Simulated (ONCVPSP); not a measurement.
**gadolinium: ONCV pseudisation with PBE, scalar-relativistic reference atom.**

Input for ONCVPSP 4.0.1:

```
# ATOM AND REFERENCE CONFIGURATION
# atsym  z   nc   nv     iexc    psfile
  Gd 64.00    9    5        4      upf
#
#   n    l    f
    1    0    2.00
    2    0    2.00
    2    1    6.00
    3    0    2.00
    3    1    6.00
    3    2   10.00
    4    0    2.00
    4    1    6.00
    4    2   10.00
    4    3    7.00
    5    0    2.00
    5    1    6.00
    5    2    1.00
    6    0    2.00
#
# PSEUDOPOTENTIAL AND OPTIMIZATION
# lmax
    3
#
#   l,   rc,      ep,       ncon, nbas, qcut
    0    1.90    0.00    3    6    8.00
    1    1.50    0.00    3    7    5.50
    2    2.30    0.00    5    9    4.70
    3    0.85    0.00    3    8   22.10
#
# LOCAL POTENTIAL
# lloc, lpopt,  rc(5),   dvloc0
    3    5    0.85    0.00
#
# VANDERBILT-KLEINMAN-BYLANDER PROJECTORs
# l, nproj, debl
    0    2    3.70
    1    2    0.80
    2    2    0.70
    3    0    2.60
#
# MODEL CORE CHARGE
# icmod, fcfact, rcfact
    0    0.00    0.00
#
# LOG DERIVATIVE ANALYSIS
# epsh1, epsh2, depsh
   -3.00    5.00    0.02
#
# OUTPUT GRID
# rlmax, drl
    6.00    0.01
#
# TEST CONFIGURATIONS
# ncnf
    4
# nvcnf
#   n    l    f
    5
    4    3    7.00
    5    0    2.00
    5    1    6.00
    5    2    1.00
    6    0    1.00
#
    5
    4    3    7.00
    5    0    2.00
    5    1    6.00
    5    2    1.00
    6    0    0.00
#
    5
    4    3    7.00
    5    0    2.00
    5    1    6.00
    5    2    0.00
    6    0    0.00
#
    5
    4    3    8.00
    5    0    2.00
    5    1    6.00
    5    2    0.00
    6    0    1.00
#
```

Command:

```bash
oncvpsp.x < Gd.dat > Gd.out
```

Output (shortened: citation, most of the input echo, consistency checks and plot data are left out):

```
ONCVPSP  (Optimized Norm-Conservinng Vanderbilt PSeudopotential)
scalar-relativistic version 4.0.1

#   n    l    f        energy (Ha)
    1    0    2.00    -1.8413233E+03
    2    0    2.00    -3.0402608E+02
    2    1    6.00    -2.7053147E+02
    3    0    2.00    -6.7400484E+01
    3    1    6.00    -5.7025972E+01
    3    2   10.00    -4.3338484E+01
    4    0    2.00    -1.3576592E+01
    4    1    6.00    -1.0157242E+01
    4    2   10.00    -5.4285288E+00
    4    3    7.00    -3.1960196E-01
    5    0    2.00    -1.8279399E+00
    5    1    6.00    -1.0019534E+00
    5    2    1.00    -9.3085780E-02
    6    0    2.00    -1.5162985E-01

Reference configufation results
  iterations    33
  all-electron total energy (Ha)   -1.12711197D+04

Begin loop to  construct optimized pseudo wave functions
and semi-local pseudopoentials for all angular momenta

Calculating optimized projector #   1

 for l=   0

    Fraction of norm inside rc  0.897335
    Optimizing pswf for qcut=   8.01 a_B^-1,  ecut=  32.04 Ha
    Residual kinetic energy error=  1.33D-07 Ha
 ERROR pspot:  first pseudo wave function has node,          program will stop
 ERROR pspot: try changing psp parameters for this l
```

The run stopped because the optimised pseudo-wave of the first projector has a node, so the radial equation cannot be inverted for a potential.

The run took about 0.2 s on one core of a shared server CPU.
